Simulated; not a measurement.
Reactions of ClGaH2OS (`[OH][Ga]([SH])[Cl]`).

Gas-phase electronic energies from the program, PBE0-D4/def2-TZVP geometries. CCSD(T)/CBS is the MP2 limit (def2-TZVPP, def2-QZVPP) plus CCSD(T) − MP2 in def2-TZVPP, frozen cores. This one scheme is used for every species. DFT in def2-TZVPP. For Ga outer-core shells are correlated without core-valence functions, which leaves a few kJ/mol of doubt a bond. Scalar relativity is left out up to krypton. One conformer a species, not always the lowest.

| reaction | PBE0-D4 (kJ/mol) | ωB97M-V (kJ/mol) | CCSD(T)/CBS(def2) (kJ/mol) |
| --- | --- | --- | --- |
| `[OH][Ga]([SH])[Cl]` + `CNC` → `C[N](C)[Ga]([OH])[SH]` + HCl | 88 | 88 | 77 |
| `[OH][Ga]([SH])[Cl]` + NH₃ → `[NH2][Ga]([SH])[Cl]` + H₂O | 16 | 18 | 12 |
| `[OH][Ga]([SH])[Cl]` + H₂ → `[OH][GaH][SH]` + HCl | 95 | 94 | 96 |
| `[OH][Ga]([SH])[Cl]` + CH₃OH → `C[O][Ga]([OH])[SH]` + HCl | 71 | 68 | 63 |
| `[OH][Ga]([SH])[Cl]` + H–F → `[F][Ga]([SH])[Cl]` + H₂O | -22 | -25 | -19 |
| `[OH][Ga]([SH])[Cl]` + `CO[SiH2][AlH2]` → `C[O][Ga]([OH])[Cl]` + `[AlH2][SiH2]S` | 61 | 64 | 61 |
| `[OH][Ga]([SH])[Cl]` + H₂O → `[OH][Ga]([OH])[SH]` + HCl | 68 | 63 | 62 |
| `[OH][Ga]([SH])[Cl]` + HCl → `[OH][Ga]([Cl])[Cl]` + H₂S | -17 | -21 | -18 |
| `[OH][Ga]([SH])[Cl]` + `OC1CC1` → `[SH][GaH][Cl]` + `O[C@@H]1C[C@@H]1O` | 127 | 130 | 139 |
| `[OH][Ga]([SH])[Cl]` + CH₃NH₂ → `C[NH][Ga]([SH])[Cl]` + H₂O | 16 | 19 | 10 |

Largest T1 diagnostic: 0.014, for `[OH][GaH][SH]`.

Wall times of runs on species here (2 to 14 atoms): PBE0-D4/def2-TZVPP single point (24 runs), 0.05 to 14 s each on 2 to 4 threads, plus one NVIDIA H100 GPU for one of the runs; PBE0-D4/def2-TZVP vibrational analysis (18 runs), 0.15 s to 6.8 min each on 2 to 4 threads. They ran on various AMD EPYC, Arm Neoverse and Intel Xeon processors (where recorded). Some hosts and some GPUs were shared with other jobs. The program was a development build.
